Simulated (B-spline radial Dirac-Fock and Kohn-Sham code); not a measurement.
Binding energies of Pa⁵⁹⁺

System: protactinium as Pa⁵⁹⁺, [Ar] 3d10 4s2 4p2; nuclear rms radius 5.6995 fm (A = 231).

The run's input, task.json:

```json
{"items": [{
  "Z": 91,
  "q": 59,
  "cfg": [[1, 0, 2], [2, 0, 2], [2, 1, 6], [3, 0, 2], [3, 1, 6], [3, 2, 10], [4, 0, 2], [4, 1, 2]],
  "A": 231,
  "rrms": 5.6995,
  "do": ["binding"]
}]}
```

Command: `python xray_run.py task.json out`

These are calculated numbers from a radial finite-basis atomic code; the model is relaxed Dirac-Fock hole states (ΔSCF) with Breit and QED corrections and a finite nucleus. Correlation energy is missing from these numbers. Energies are counted from the vacuum level.

All terms are in eV, carry their sign (relaxation lowers the binding energy) and add up to the binding energy; ⟨r⟩ is the mean radius of the orbital in the initial state.

```
  subshell  −ε (Koopmans)  relaxation    Breit  self-energy  vacuum polarisation  binding energy  ⟨r⟩ (bohr)
    K (1s)       116942.7      -60.92  -462.24      -326.67                80.30        116173.1       0.014
   L1 (2s)        24752.2      -22.63   -58.28       -53.22                12.57         24630.6       0.057
L2 (2p1/2)        23969.0      -27.72   -95.25        -4.44                 1.40         23843.0       0.047
L3 (2p3/2)        20325.0      -22.58   -51.86        -4.93                -0.38         20245.3       0.057
   M1 (3s)         8727.5       -4.32   -13.01       -13.01                 3.04          8700.2       0.147
M2 (3p1/2)         8380.7       -5.28   -21.03        -1.46                 0.38          8353.4       0.138
M3 (3p3/2)         7499.2       -4.02   -11.15        -1.42                -0.12          7482.4       0.155
M4 (3d3/2)         6973.1       -5.68    -9.82         0.76                -0.13          6958.2       0.133
M5 (3d5/2)         6792.3       -5.14    -6.79         0.30                -0.13          6780.5       0.138
   N1 (4s)         4233.6       -0.47    -4.46        -4.39                 1.03          4225.3       0.292
 N2,3 (4p)         3890.7       -0.45    -4.77        -0.50                 0.02          3885.0       0.310
```

For the deepest level, K (1s), the Breit terms make up -0.398 % of the binding energy, QED -0.212 % and orbital relaxation -0.052 %.

Spin-orbit splittings: 2p 3597.7 eV, 3p 870.9 eV, 3d 177.7 eV.

Going to the tabulated ground configuration of the next ion removes an electron from N2,3 (4p), computed at 3885.0 eV. NIST lists 4077 ± 7 eV as the ionisation energy of this species (theoretical), +191.96 eV from the computed value. Where a p, d or f shell is open in either ion the computed value averages over both j values and all terms, while the table refers to the lowest levels; that difference holds spin-orbit splitting (largest in heavy or highly charged ions), term energies where several electrons share open shells, and correlation, and it can reach 10 % or more.
